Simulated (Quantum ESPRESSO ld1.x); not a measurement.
The numbers below are computed, except where a source is named.
Question: The mean radii <r> (bohr) of the occupied orbitals of an atom or ion are listed with their occupations. Code: ld1.x of Quantum ESPRESSO 7.5. Model: scalar-relativistic Kohn-Sham, LDA (Slater exchange, Perdew-Zunger correlation), spin-polarised, spherical densities, point nucleus.

orbital  occ.      <r>
1s up       1  0.01529
1s down     1  0.01529
2s up       1  0.06431
2s down     1  0.06431
2p up       3  0.05884
2p down     3  0.05884
3s up       1   0.1660
3s down     1   0.1660
3p up       3   0.1686
3p down     3   0.1686
3d up       5   0.1529
3d down     5   0.1529
4s up       1   0.3634
4s down     1   0.3634
4p up       3   0.3887
4p down     3   0.3887
4d up       5   0.4066
4d down     5   0.4066
4f up       7   0.4177
4f down     7   0.4177
5s up       1   0.7876
5s down     1   0.7875
5p up       3   0.8942
5p down     3   0.8935
5d up       5    1.118
5d down     5    1.112
6s up       1    1.856
6s down     1    1.844
6p up       2    2.277
7p up       1    5.064

Name the element and its charge. Open shells, if any, are filled with parallel spins first.

Answer: Z = 85, astatine, charge +2: At2+ in [Hg] 6p2 7p1. The 1s radius gives Z: for a bare nucleus <r> = (2 gamma + 1)/(2Z) with gamma = sqrt(1 - (Z/c)^2), 0.01511 bohr for Z = 85, and screening makes it slightly larger (0.01529 here). The occupations add up to 83, and the charge is Z minus that.

Timing: the run behind this needed 0.98 s of wall time on one thread (processor not recorded).
